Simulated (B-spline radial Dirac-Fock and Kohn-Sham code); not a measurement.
Fm 3d3/2: cross section and angular parameters

System: the free fermium atom, 1s2 2s2 2p6 3s2 3p6 3d10 4s2 4p6 4d10 4f14 5s2 5p6 5d10 5f12 6s2 6p6 7s2; threshold 4760.3 eV (orbital energy of the model). The computed values come from a radial finite-basis atomic code: Dirac-Hartree-Slater photoionisation with a Latter tail; cross sections with all multipoles, angular parameters from the dipole term and its interference with E2.

For linearly polarised light dσ/dΩ = σ/(4π) [1 + β P₂(cos θ) + (δ + γ cos²θ) sin θ cos φ], with θ from the polarisation vector and φ the angle between the beam and the projection of the electron momentum on the plane normal to the polarisation.

```tsv
hν (eV)	σ (kb)	β	γ	δ
4870	130	0.370	-0.064	0.023
5410	98.0	0.579	-0.345	-0.053
5690	85.6	0.708	-0.377	-0.026
6290	65.0	0.902	-0.343	0.022
7420	40.6	1.105	-0.135	0.077
8150	30.9	1.182	0.028	0.100
9251.7	?	?	?	?
12000	9.55	1.337	0.849	0.162
15000	4.70	1.355	1.369	0.191
```

**Question.** Give the values at Ga Kα (9251.7 eV).

**Answer.** σ = 21.2 kb, β = 1.256, γ = 0.277, δ = 0.124.
